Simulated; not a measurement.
One start relaxed at several levels (unnamed code in def2-TZVP with def2 ECPs; no orbitals frozen; the program runs unrestricted): NbH, multiplicity 3.

```xyz
2

Nb    -0.0108    -0.0081    -0.9820
H      0.0108     0.0081     0.9820
```
Charge 0, spin multiplicity 3.

MP2 started from a stationary point reached with r2SCANh/def2-TZVP with def2 ECPs; CCSD(T) started from a stationary point reached with r2SCANh/def2-TZVP with def2 ECPs. Bonds are judged by distance (1.2 times the sum of covalent radii, 1.32 for bridging hydrogen, 1.5 where pieces are held stiffly; atoms across a flat four-ring of two O, N, S or halogen bridges, and doubly bridged s-block atoms, are not joined).

The multiplicity alone is fixed; the levels may sit in different spatial states.

```tsv
level	first stationary point	lowering from it (kcal/mol)	final structure	point group	Nb–H bonds (Å)	lowest mode (cm⁻¹)	rough cost (core-s, shared machine)
r2SCANh	minimum	0.0	same bonds	C∞v	1.752	1765	100
CAM-B3LYP	minimum	0.0	same bonds	C∞v	1.754	1772	90
MP2	minimum	0.0	same bonds	C∞v	1.746	1779	30 (from a pre-relaxed start)
CCSD(T)	minimum	0.0	same bonds	C∞v	(withheld)	(withheld)	300 (from a pre-relaxed start)
```

Question: Estimate the withheld CCSD(T) entries.

Answer: 
- CCSD(T), Nb–H bonds (Å): 1.770
- CCSD(T), lowest mode (cm⁻¹): 1747

Spin–orbit coupling is left out, which matters for heavy atoms.
r2SCANh: At this level the state lies 16.7 kcal/mol above the end found at multiplicity 5.
r2SCANh: <S²> is 2.96 against 2.00 for a pure state, so the energy is that of a mixture of spin states.
CAM-B3LYP: At this level the state lies 12.2 kcal/mol above the end found at multiplicity 5.
CAM-B3LYP: <S²> is 2.72 against 2.00 for a pure state, so the energy is that of a mixture of spin states.
MP2: At this level the state lies 24.3 kcal/mol above the end found at multiplicity 5.
MP2, CCSD(T): <S²> of the reference determinant is 3.01 against 2.00 for a pure state, so the energy is that of a mixture of spin states.
CCSD(T): At this level the state lies 13.2 kcal/mol above the end found at multiplicity 5.
CCSD(T): Frozen orbitals beyond the core potentials: 0.
CCSD(T): The T1 diagnostic is 0.046, a warning sign for a single-reference method.
